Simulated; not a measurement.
Two isomers of CH9BSSi2: A = `BC([SiH3])S[SiH3]`, B = `[SiH3]BCS[SiH3]`.

Calculated with an electronic-structure code (gas phase, PBE0-D4/def2-TZVP geometries, no zero-point term in ΔE). CBS: MP2 limit from def2 TZ/QZ plus the TZ coupled-cluster correction, frozen cores. Functionals use def2-TZVPP. B3LYP here is the variant with VWN-RPA as its local correlation; programs differ in this. One conformer a species, not always the lowest.

A:

```xyz
14

B     1.8608    0.5461   -1.1400
C     0.5424    0.0356   -0.5549
Si   -0.2137    1.6615    0.1230
S     0.7152   -1.1110    0.8541
Si   -1.2269   -1.9802    0.9395
H     1.8439    1.0858   -2.2084
H     2.8753    0.4988   -0.5098
H    -0.1625   -0.3296   -1.3082
H    -0.5691    2.5821   -0.9895
H     0.7658    2.3205    1.0214
H    -1.4370    1.3094    0.8812
H    -1.5877   -2.5324   -0.3941
H    -2.2862   -1.0192    1.3432
H    -1.1203   -3.0674    1.9424
```

B:

```xyz
14

Si   -1.060    2.514    0.279
B    -1.206    0.837   -0.838
C    -0.379   -0.455   -0.582
S     0.525   -0.518    0.995
Si    1.708   -2.249    0.651
H    -2.017    3.571   -0.146
H    -1.294    2.217    1.719
H     0.323    3.054    0.137
H    -1.908    0.805   -1.811
H    -0.995   -1.351   -0.715
H     0.336   -0.470   -1.423
H     2.574   -2.065   -0.546
H     0.852   -3.443    0.418
H     2.542   -2.447    1.862
```

(1) Which is lower in electronic energy at CCSD(T)/CBS, and by how much? (Best estimate.)

(2) Give E(B) − E(A) in kJ/mol with HF/def2-TZVPP, CCSD/def2-TZVPP, MP2/def2-TZVPP, r2SCAN-D4, B3LYP, ωB97M-V, CCSD(T)/def2-TZVPP. (Estimate.)

Largest T1 diagnostic: 0.013.

Results:

(1) The program gave: A, by 28.4 kJ/mol.

(2) Computed: HF/def2-TZVPP 18.6, CCSD/def2-TZVPP 24.8, MP2/def2-TZVPP 36.3, r2SCAN-D4 24.9, B3LYP 19.4, ωB97M-V 30.3, CCSD(T)/def2-TZVPP 27.3. None reverses the order clearly.

In def2-TZVPP, CCSD(T) changes the Hartree–Fock value by +8.7 kJ/mol (the triples alone add +2.6 kJ/mol) and MP2 changes it by +17.7 kJ/mol. The D4 term adds +6.5 kJ/mol with B3LYP and +3.4 kJ/mol with PBE0; it sums over pairs of atoms, weighted by their polarisabilities, and B3LYP, whose exchange is more repulsive, gets the larger term.

Wall times of runs on species here (14 atoms): PBE0-D4/def2-TZVPP single point (2 runs), 6 to 6.5 s each; r2SCAN-D4/def2-TZVPP single point (2 runs), 7.5 to 9 s each; wB97M-V/def2-TZVPP single point (2 runs), 20 to 22 s each; PBE0-D4/def2-TZVP relaxation (2 runs), 84 s to 2.1 min each; CCSD(T)/def2-TZVPP single point (2 runs), 17 min each. They ran on 4 threads of Arm Neoverse V1. The hosts were shared, and the program was a development build.
